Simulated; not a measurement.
Zr₂C₂⁺. Charge 1, multiplicity 2. Geometry PBE0-D4/def2-TZVP, that of the neutral singlet; atoms count from 1.

Cartesian coordinates in Å:
```
Zr 1.003 -1.285 -0.785
Zr -1.275 -0.471 -0.119
C 0.614 0.515 0.209
C -0.343 1.241 0.696
```

In the def2 sets Zr takes a core potential; there is no spin–orbit coupling. The charge 1 doublet is spin-contaminated (final ⟨S²⟩ up to 0.97, 0.75 for a pure state). The structure comes from a short search, and lower isomers may exist.

Estimate the Mulliken populations from the PBE0/def2-TZVP orbitals of the program.


| atom | charge (e) | spin (α − β) | d electrons |
| --- | --- | --- | --- |
| Zr1 | 0.71 | 0.48 | 2.48 |
| Zr2 | 0.81 | 0.27 | 2.47 |
| C3 | -0.19 | -0.04 | – |
| C4 | -0.34 | 0.28 | – |
Mulliken values depend strongly on the basis.

Where does the spin sit?

Summed by element: Zr 0.76, C 0.24, of 1 unpaired in all. Largest on single atoms: Zr1 0.48, C4 0.28, Zr2 0.27.

And the Mayer bond orders between heavy atoms (over 0.3)?

Zr1–Zr2 2.33 (2.51 Å); Zr1–C3 0.98 (2.09 Å); Zr2–C3 0.60 (2.16 Å); Zr2–C4 1.13 (2.11 Å); C3–C4 1.80 (1.30 Å).
